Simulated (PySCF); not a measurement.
The aim was a calculation of tetrasilane (H₁₀Si₄), singlet, at a GFN2-xTB geometry with MP2/STO-3G in PySCF.

Here is a job for PySCF.
```python
from pyscf import gto, scf, mp

mol = gto.M(
    atom='''
Si    2.12583184   -0.97992047    0.95213831
Si    1.08981859    0.98375056    0.30426897
Si   -0.75044984    0.70364371   -1.09076116
Si   -2.44442748   -0.60418660   -0.21378814
H     3.28463556   -0.80359186    1.82955270
H     1.19310244   -1.85202856    1.67198931
H     2.60001803   -1.74488376   -0.20450490
H     2.07880162    1.89236712   -0.29930356
H     0.65736030    1.72312849    1.50366285
H    -0.28813097    0.11273720   -2.35935737
H    -1.29524875    2.00357968   -1.51659198
H    -2.96034576   -0.04672178    1.03956982
H    -3.60309509   -0.77983848   -1.09151795
H    -1.95792107   -1.95076868    0.10048935
''',
    basis='sto-3g',
    verbose=3,
    unit='Bohr',
)

mf = scf.RHF(mol)
mf.kernel()

pt = mp.MP2(mf)
pt.kernel()
print('E(MP2) = %.10f' % pt.e_tot)
```

What the program printed (banner, timings and long lists left out):

```
converged SCF energy = -1137.78657233959
E(RMP2) = -1137.9372187568  E_corr = -0.150646417212022
E(SCS-RMP2) = -1137.94198043654  E_corr = -0.155408096949446
E(MP2) = -1137.9372187568
```

Problem. What went wrong, and how is it mended?

Solution. unit='Bohr' was typed over coordinates in ångström. The run ends without an error, but with the wrong result: -1137.93722 Eh against -1148.44494 Eh for the correct input (10.51 Eh). Signs: nuclear repulsion 611.73 Eh in place of 323.71 Eh; MP2 correlation energy -0.1506 Eh in place of -0.1693 Eh. Mend: drop the unit.
```diff
     basis='sto-3g',
-    unit='Bohr',
 )
```
